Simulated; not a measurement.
Results of a calculation; reference values are marked as such.
Fm61+, configuration [Ar] 3d10 4s2 4p5.5 4d3 5s0.5 (fractional occupations, a model configuration).

Level of theory: scalar-relativistic Kohn-Sham, LDA (Slater exchange, Perdew-Wang correlation), spin-polarised, spherical densities, point nucleus; open shells are filled with parallel spins first (spin-orbit coupling, left out, can overturn this in heavy ions) (a radial shooting solver on a logarithmic mesh with Libxc functionals).

Energy parts (eV):
total: -861215.39
kinetic: 1076427.15
electron-nucleus: -2078161.72
Hartree: 150981.34
exchange-correlation: -10462.16

Orbitals (lengths in bohr, moments of r in powers of bohr; <r^-3> diverges for s and p1/2):
| orbital | occ. | eigenvalue (eV) | <r> | <r^-3> | <r^2> |
|---|---|---|---|---|---|
| 1s up | 1 | -146494.7 | 0.01197 | - | 0.0002040 |
| 1s down | 1 | -146493.0 | 0.01197 | - | 0.0002040 |
| 2s up | 1 | -31203.22 | 0.05020 | - | 0.003012 |
| 2s down | 1 | -31197.31 | 0.05019 | - | 0.003011 |
| 2p up | 3 | -25733.30 | 0.04807 | 68490 | 0.002839 |
| 2p down | 3 | -25727.72 | 0.04807 | 68500 | 0.002838 |
| 3s up | 1 | -10618.37 | 0.1286 | - | 0.01895 |
| 3s down | 1 | -10613.73 | 0.1285 | - | 0.01893 |
| 3p up | 3 | -9115.524 | 0.1343 | 17740 | 0.02091 |
| 3p down | 3 | -9110.476 | 0.1342 | 17750 | 0.02089 |
| 3d up | 5 | -8026.630 | 0.1222 | 1817 | 0.01735 |
| 3d down | 5 | -8020.680 | 0.1221 | 1818 | 0.01734 |
| 4s up | 1 | -4985.784 | 0.2580 | - | 0.07496 |
| 4s down | 1 | -4970.203 | 0.2579 | - | 0.07494 |
| 4p up | 3 | -4436.530 | 0.2739 | 6149 | 0.08500 |
| 4p down | 2.5 | -4420.996 | 0.2739 | 6146 | 0.08502 |
| 4d up | 3 | -4003.954 | 0.2717 | 625.5 | 0.08448 |
| 4d down | 0 | -3988.408 | 0.2717 | 625.8 | 0.08449 |
| 5s up | 0.5 | -2874.328 | 0.4393 | - | 0.2159 |
| 5s down | 0 | -2862.786 | 0.4398 | - | 0.2164 |
| 5p up | 0 | -2622.824 | 0.4654 | 2778 | 0.2433 |
| 5p down | 0 | -2611.861 | 0.4661 | 2769 | 0.2441 |
| 6s up | 0 | -1869.109 | 0.6700 | - | 0.5011 |
| 6s down | 0 | -1863.330 | 0.6718 | - | 0.5036 |

The highest occupied level is 5s up at -2874.3 eV. The configuration is held as typed, so some empty levels lie below it. Summed over all electrons, <r^2> = 1.339 bohr^2, which gives a Langevin (diamagnetic) susceptibility term of -1.06 x 10^-6 cm^3/mol. Spin moment in Bohr magnetons: 4. The density falls to 0.001 e/bohr^3 at r = 0.89 bohr.

Run time: the run behind this took 0.23 s (wall time) on one thread (processor not recorded).
